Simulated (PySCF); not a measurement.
# Removing the step error of a finite difference

System: C3H8AlClO, singlet, geometry from GFN2-xTB (such geometries of metal compounds can be far from the true shape). Level: PBE0/6-31G, polarisability run with PySCF. Sums are taken with unrounded values, so a last digit can differ.

Second differences of the energy in a field along z gave a polarisability along z of 70.261 bohr³ at step 0.005 and 70.441 bohr³ at step 0.02 (atomic units).

Q: Extrapolate to zero step.

A: The leading error of a symmetric difference goes as h², so A(h) = A0 + c h². Then c = (70.441 - (70.261))/(0.02² - 0.005²) = 480 (atomic units) and A0 = 70.261 - c × 0.005² = 70.249 bohr³. The analytic value from the same program and level is 70.250 bohr³: the smaller step missed it by 0.012, the extrapolation by 0.000.
